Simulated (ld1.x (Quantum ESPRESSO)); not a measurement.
**Building the TM potential for palladium (Pd) (PBEsol, scalar-relativistic).**

Pd, norm-conserving Troullier–Martins (Kleinman–Bylander form), made with ld1.x (Quantum ESPRESSO) 7.5 (PBEsol, scalar-relativistic). Core [Ar] 3d10, reference 4s2 4p6 4d10 5s0. Waves: 4p (bound): rc 1.15 bohr; 4d (bound): rc 1.25 bohr; 4s (bound): rc 1.70 bohr. Local part: the s channel. Core correction: none.

All-electron outer shells of the reference configuration (PBEsol, scalar-relativistic, ld1.x):

| shell | level (eV) | outermost node (bohr) | outermost maximum (bohr) |
| --- | --- | --- | --- |
| 3d | -325.50 | – | 0.28 |
| 4s | -85.25 | 0.45 | 0.85 |
| 4p | -51.14 | 0.46 | 0.91 |
| 4d | -4.05 | 0.45 | 1.10 |
| 5s | -3.30 | 1.15 | 2.67 |

Q: Does the generator finish with these settings?

A: Yes, a potential is produced.

Q: Does the potential have ghost states?

A: No extra level below or beside the all-electron valence levels (p, d, s, f tested).

Q: Tests: 4s2 4p6 4d9 5s0; 4s2 4p6 4d8 5s0; 4s2 4p6 4d7 5s0; 4s2 4p5 4d10 5s0; 4s2 4p6 4d6 5s0; 4s2 4p6 4d9 5s1; 4s2 4p6 4d9.5 5s0. Which has the largest error in its energy relative to the reference configuration, and how large is it?

A: 4s2 4p6 4d9 5s1, with +2469 meV (all-electron minus pseudo) on +1.51 eV.

Timing: the run behind this took 3.1 s of wall time on one thread (processor not recorded).
